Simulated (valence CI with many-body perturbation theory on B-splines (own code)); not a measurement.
# Forbidden lines of Es85+

Calculated by configuration interaction combined with many-body perturbation theory (CI+MBPT): four valence electrons over a frozen Dirac-Fock core [Ne], radial functions for each j: 11 s, 11 p, 9 d, 7 f, 5 g, 2 h, 1 i, with the one-electron correlation potential Σ1, the two-electron term Σ2, the three-electron term Σ3, Breit, model QED; selected CI, second order for the rest (own B-spline code, finite nucleus).

No measured spectrum was set against this ion. As an estimate, large intervals hold to a few tenths of a per cent, small ones and those within an open d or f shell to about a per cent.

Lines 1 to 20 of 20 in falling wavelength, among levels below 33291 × 10³ cm⁻¹, chosen from the decays that carry over 1 % of a level's rate. Wavelengths and rates use the calculated energies. Electric multipoles are in the length gauge, E1 and E2 with the static RPA response of the core. Weak lines are less certain than strong ones. Lines between different terms over intervals too small for the method are left out, as are lines whose strength nearly cancels.

Levels are named by their leading jj configuration (3d3/2^4 stands for four electrons in 3d with j = 3/2), which in mixed levels can hold well under half, so a name can repeat and another be missing. Letters in brackets count levels of one name in rising energy.

```
λ vac (Å)                           Upper                   Lower  Type   A (s⁻¹)  Branch %
    8.544  (3s 3p1/2 3p3/2 3d5/2) J=4 [a]  (3s 3p1/2^2 3d5/2) J=3    M1  1.57e+10       8.2
    8.406      (3s 3p1/2 3p3/2 3d3/2) J=0  (3s 3p1/2^2 3d3/2) J=1    M1  1.60e+10       5.0
    8.390  (3s 3p1/2 3p3/2 3d3/2) J=1 [a]  (3s 3p1/2^2 3d3/2) J=1    M1  1.52e+10       1.5
    8.355      (3s 3p1/2 3p3/2 3d5/2) J=5  (3s 3p1/2^2 3d5/2) J=3    E2  1.30e+09       2.7
    8.284          (3s^2 3p3/2 3d5/2) J=4  (3s^2 3p1/2 3d5/2) J=3    M1  1.50e+10      45.7
    8.284          (3s^2 3p3/2 3d5/2) J=4  (3s^2 3p1/2 3d5/2) J=3    E2  5.62e+08       1.7
    8.264          (3s^2 3p3/2 3d5/2) J=4  (3s^2 3p1/2 3d5/2) J=2    E2  1.03e+09       3.1
    8.263      (3s 3p1/2 3p3/2 3d3/2) J=4  (3s 3p1/2^2 3d3/2) J=2    E2  1.46e+09       1.0
    8.217          (3s^2 3p1/2 3p3/2) J=1      (3s^2 3p1/2^2) J=0    M1  1.97e+10     100.0
    8.177          (3s^2 3p3/2 3d5/2) J=2  (3s^2 3p1/2 3d5/2) J=2    M1  1.17e+10       1.0
    8.151          (3s^2 3p1/2 3p3/2) J=2      (3s^2 3p1/2^2) J=0    E2  1.40e+09     100.0
    8.149              (3s^2 3p3/2^2) J=2  (3s^2 3p1/2 3p3/2) J=2    M1  1.51e+10      17.8
    8.149              (3s^2 3p3/2^2) J=2  (3s^2 3p1/2 3p3/2) J=2    E2  2.47e+09       2.9
    8.085              (3s^2 3p3/2^2) J=2  (3s^2 3p1/2 3p3/2) J=1    M1  1.51e+10      17.9
    8.085              (3s^2 3p3/2^2) J=2  (3s^2 3p1/2 3p3/2) J=1    E2  1.08e+09       1.3
    7.995              (3s^2 3p3/2^2) J=0  (3s^2 3p1/2 3p3/2) J=2    E2  3.81e+09       5.7
    7.933              (3s^2 3p3/2^2) J=0  (3s^2 3p1/2 3p3/2) J=1    M1  3.16e+10      47.5
    5.892      (3s 3p1/2 3p3/2 3d3/2) J=4  (3s^2 3p1/2 3p3/2) J=2    E2  4.59e+09       3.2
    5.835          (3s 3p1/2^2 3d3/2) J=2      (3s^2 3p1/2^2) J=0    E2  5.89e+09       4.7
    5.023          (3s 3p1/2^2 3d5/2) J=2      (3s^2 3p1/2^2) J=0    E2  2.16e+10       1.6
```

The run behind this needed 3.5 min on one thread of Arm Neoverse V1. The host was shared with other jobs, which can slow a run.
